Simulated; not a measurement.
Reactions of CH5BN2O (`N=C(N)BO`).

Program: an electronic-structure code. Geometries: PBE0-D4/def2-TZVP. ΔE: electronic, gas phase. CBS: MP2 limit from def2 TZ/QZ plus the TZ coupled-cluster correction, frozen cores. Small cases extrapolate CCSD(T) itself. DFT in def2-TZVPP. Open shells (•) are unrestricted, without spin–orbit coupling. Spin–orbit coupling would lower the free atoms: a little for B, C, O. Each species was taken in one conformer, which may not be the lowest.

```
                               reaction  CCSD(T)/CBS(def2) (kcal/mol)
`N=C(N)BO` → B• + C• + 5 H• + 2 N• + O•                         943.5
        `N=C(N)BO` + H₂ → `N=CBO` + NH₃                             ?
                  `N=C(N)BO` → `N=COBN`                         -22.7
 `N=C(N)BO` + CH₃SH → `CSC(=N)BO` + NH₃                          -2.8
    `N=C(N)BO` + H–F → `N=C(N)BF` + H₂O                             ?
   `N=C(N)BO` + HCl → `N=C(N)BCl` + H₂O                          10.3
    `N=C(N)BO` + H–F → `N=C(N)F` + `BO`                             ?
                `N=C(N)BO` → `N=C(O)BN`                          -2.6
 `N=C(N)BO` + CH₃SH → `CSC(=N)N` + `BO`                           7.3
```

(1) Fill in the missing values. (Estimate.)

Largest T1 diagnostic: 0.015, for `CSC(=N)BO`.

Extrapolated directly: `N=C(N)BO` → B• + C• + 5 H• + 2 N• + O•.

## Answers

(1) The program gave: `N=C(N)BO` + H₂ → `N=CBO` + NH₃: -8.5 kcal/mol; `N=C(N)BO` + H–F → `N=C(N)BF` + H₂O: -1.3 kcal/mol; `N=C(N)BO` + H–F → `N=C(N)F` + `BO`: +11.2 kcal/mol.

Wall times of runs on species here (2 to 12 atoms): PBE0-D4/def2-TZVPP single point (16 runs), 0.05 to 4.1 s each; PBE0-D4/def2-TZVP vibrational analysis (14 runs), 0.15 s to 3.8 min each. They ran on 2 to 4 threads of various AMD EPYC, Arm Neoverse and Intel Xeon processors (where recorded). Some hosts were shared, and the program was a development build.
